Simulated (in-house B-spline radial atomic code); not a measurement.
The outermost shell (largest non-relativistic mean radius) with and without relativity; Dirac values are averaged over j. Computed with an all-electron radial atomic-structure program (B-spline basis): non-relativistic Hartree-Fock and Dirac-Hartree-Fock, averages of the configuration (point nuclei without relativity, finite nuclei with it).

For ions that NIST doesn't list, the configuration is carried over from the isoelectronic series.

```json
{"ion": "N+", "configuration": "[He] 2s2 2p2", "outermost shell": "2p", "radius non-relativistic (bohr)": "1.256", "radius Dirac (bohr)": "1.2559", "radius change (%)": "-0.0057334", "level non-relativistic (eV)": "-29.167", "level Dirac (eV)": "-29.161", "spin-orbit splitting (eV)": "0.021861"}
{"ion": "Ni+", "configuration": "[Ar] 3d9", "outermost shell": "3d", "radius non-relativistic (bohr)": "1.0329", "radius Dirac (bohr)": "1.0384", "radius change (%)": "0.53507", "level non-relativistic (eV)": "-20.933", "level Dirac (eV)": "-20.752", "spin-orbit splitting (eV)": "0.28089"}
{"ion": "Kr+", "configuration": "[Ar] 3d10 4s2 4p5", "outermost shell": "4p", "radius non-relativistic (bohr)": "1.8428", "radius Dirac (bohr)": "1.8346", "radius change (%)": "-0.44219", "level non-relativistic (eV)": "-24.913", "level Dirac (eV)": "-24.933", "spin-orbit splitting (eV)": "0.77623"}
{"ion": "Au+", "configuration": "[Xe] 4f14 5d10", "outermost shell": "5d", "radius non-relativistic (bohr)": "1.5251", "radius Dirac (bohr)": "1.553", "radius change (%)": "1.8276", "level non-relativistic (eV)": "-21.788", "level Dirac (eV)": "-20.849", "spin-orbit splitting (eV)": "1.7613"}
{"ion": "Es+", "configuration": "[Rn] 5f11 7s1", "outermost shell": "7s", "radius non-relativistic (bohr)": "4.4328", "radius Dirac (bohr)": "3.7483", "radius change (%)": "-15.441", "level non-relativistic (eV)": "-9.627", "level Dirac (eV)": "-11.468", "spin-orbit splitting (eV)": "-"}
{"ion": "Db+", "configuration": "[Rn] 5f14 6d2 7s2", "outermost shell": "7s", "radius non-relativistic (bohr)": "3.6822", "radius Dirac (bohr)": "3.0106", "radius change (%)": "-18.24", "level non-relativistic (eV)": "-12.017", "level Dirac (eV)": "-15.317", "spin-orbit splitting (eV)": "-"}
{"ion": "Bh+", "configuration": "[Rn] 5f14 6d4 7s2", "outermost shell": "7s", "radius non-relativistic (bohr)": "3.4868", "radius Dirac (bohr)": "2.7757", "radius change (%)": "-20.394", "level non-relativistic (eV)": "-12.774", "level Dirac (eV)": "-17.138", "spin-orbit splitting (eV)": "-"}
{"ion": "Fl+", "configuration": "[Rn] 5f14 6d10 7s2 7p1", "outermost shell": "7p", "radius non-relativistic (bohr)": "3.4295", "radius Dirac (bohr)": "3.1717", "radius change (%)": "-7.5182", "level non-relativistic (eV)": "-12.317", "level Dirac (eV)": "-13.181", "spin-orbit splitting (eV)": "5.2775"}
```

Run times: 16 timed runs behind this needed 0.04 to 3.4 s of wall time each (median 0.51 s), on one thread (processor not recorded).
